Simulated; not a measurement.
Values are calculated unless marked as measured or tabulated.
Species: U II. Configuration: [Rn] 5f3 7s2.

Level of theory: scalar-relativistic Kohn-Sham, SCAN, spin-unpolarised, spherical densities, finite nucleus; meta-GGA in the generalised Kohn-Sham scheme; Fermi nuclear charge, rms radius 5.8571 fm (a radial shooting solver on a logarithmic mesh with Libxc functionals).

Energy parts (hartree):
| part | energy |
|---|---|
| total | -27965.4004 |
| kinetic | 32844.8185 |
| electron-nucleus | -70722.9896 |
| Hartree | 10385.7699 |
| exchange-correlation | -472.9991 |

Orbitals (lengths in bohr, moments of r in powers of bohr):
orbital	occ.	eigenvalue (hartree)	<1/r>
1s	2	-4264.876	122.6
2s	2	-799.0373	28.92
2p	6	-664.1699	24.16
3s	2	-202.5489	10.67
3p	6	-164.9432	9.325
3d	10	-132.1250	8.643
4s	2	-52.12562	4.648
4p	6	-39.79242	4.097
4d	10	-27.29065	3.699
4f	14	-14.08745	3.352
5s	2	-11.80671	2.087
5p	6	-8.00672	1.806
5d	10	-3.96005	1.498
5f	3	-0.38650	0.9213
6s	2	-2.04108	0.8930
6p	6	-1.13203	0.7095
7s	2	-0.37303	0.3464

The highest occupied level is 7s at -10.151 eV. The electron density at the nucleus is 6.763e+06 e/bohr^3 (large components only). The density falls to 0.001 e/bohr^3 at r = 4.97 bohr. For comparison, the ionisation energy in NIST's Atomic Spectra Database is 11.6 eV (measured). In exact Kohn-Sham theory the highest level is minus the ionisation energy, but local and semilocal functionals leave it too shallow, through self-interaction and a potential that decays too fast; potentials with the right tail come closer.

Beside tabulated values, note that spin-unpolarised runs miss the spin-polarisation part of the exchange energy of open shells, and scalar-relativistic runs lack spin-orbit coupling.

Time and hardware: the run behind this took 0.66 s (wall time) on one thread (processor not recorded).
